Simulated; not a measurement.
All-electron atom: the thorium ion Th2+ in [Rn] 5f1 6d1.

Calculated with a radial shooting solver on a logarithmic mesh with Libxc functionals: scalar-relativistic Kohn-Sham, PBE, spin-unpolarised, spherical densities, finite nucleus; Fermi nuclear charge, rms radius 5.7848 fm.

Energy parts (eV):
total: -719273.03
kinetic: 837457.19
electron-nucleus: -1812297.13
Hartree: 267898.20
exchange-correlation: -12331.29

Orbitals (lengths in bohr, moments of r in powers of bohr; <r^-3> diverges for s and p1/2; r(90%) holds 90 % of the orbital's charge):
orbital,occ.,eigenvalue (eV),r(90%),<r^-3>
1s,2,-109918.9,0.0261,-
2s,2,-20392.34,0.0924,-
2p,6,-17079.43,0.0897,43280
3s,2,-5117.448,0.224,-
3p,6,-4191.841,0.234,10410
3d,10,-3358.521,0.220,1179
4s,2,-1292.817,0.475,-
4p,6,-989.9973,0.515,2701
4d,10,-674.9811,0.549,277.6
4f,14,-337.6896,0.576,61.15
5s,2,-291.1880,0.985,-
5p,6,-198.9999,1.12,616.5
5d,10,-99.5741,1.36,50.56
5f,1,-13.7017,2.72,4.056
6s,2,-55.8727,2.20,-
6p,6,-33.9686,2.73,98.62
6d,1,-13.7426,4.28,4.489

The highest occupied level is 5f at -13.702 eV. The electron density at the nucleus is 5.728e+06 e/bohr^3 (large components only). For comparison, the ionisation energy in NIST's Atomic Spectra Database is 18.32 eV (semi-empirical). In exact Kohn-Sham theory the highest level is minus the ionisation energy, but local and semilocal functionals leave it too shallow, through self-interaction and a potential that decays too fast; potentials with the right tail come closer.

Beside tabulated values, note that spin-unpolarised runs miss the spin-polarisation part of the exchange energy of open shells, and scalar-relativistic runs lack spin-orbit coupling.

Cost: the run behind this needed 0.23 s on one thread (processor not recorded).
